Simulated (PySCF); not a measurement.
These 2 structures share the formula C3H14Ge3. The calculation used PBE0-D3(BJ)/def2-SVP geometry optimisation, gas phase in PySCF 2.14.0. Energies are electronic, without zero-point or thermal terms, for one conformer each. No frequencies were run at this level. Point groups hold within 0.08 Å.

Question: Order them by energy at this level, lowest first, and give relative energies in kcal/mol.
A. `[CH3:1][CH:2]([CH3:3])[GeH2:4][GeH2:5][GeH3:6]` with C1–C2–Ge4–Ge5 55°, C2–Ge4–Ge5–Ge6 -84°
B. `[CH3:1][CH2:2][Ge:3]([CH3:4])([GeH3:5])[GeH3:6]` with C1–C2–Ge3–C4 -179°

Answer: B (0.0), A (5.2).

| SMILES | E (Eh) | E rel (kcal/mol) | dipole (D) | point group | A, B, C (MHz) |
| --- | --- | --- | --- | --- | --- |
| C[CH2][Ge]([CH3])([GeH3])[GeH3] | -6351.98395 | 0.0 | 1.34 | near Cs | 1106, 626.1, 567.5 |
| C[CH](C)[GeH2][GeH2][GeH3] | -6351.97560 | 5.2 | 1.11 | C1 | 1534, 501.9, 454.2 |

Q: How do the relative energies change in single points at PBE0/pcSseg-1 (no added dispersion term) on the same geometries?

A: 
| SMILES | PBE0-D3(BJ)/def2-SVP (kcal/mol) | PBE0/pcSseg-1 (kcal/mol) | shift |
| --- | --- | --- | --- |
| C[CH2][Ge]([CH3])([GeH3])[GeH3] | 0.0 | 0.0 | 0.0 |
| C[CH](C)[GeH2][GeH2][GeH3] | 5.2 | 6.1 | +0.9 |

Each column counts from its own lowest isomer. The order is unchanged; the largest shift is 0.9 kcal/mol.

Wall time of the runs with 20 atoms in the input: PBE0/pcSseg-1 NMR shielding (2 runs), 59 to 99 s each; PBE0-D3(BJ)/def2-SVP geometry optimisation (2 runs), 6.7 to 12 min each. They ran on one thread (processor not recorded). The times give a sense of scale, and aren't a controlled comparison.
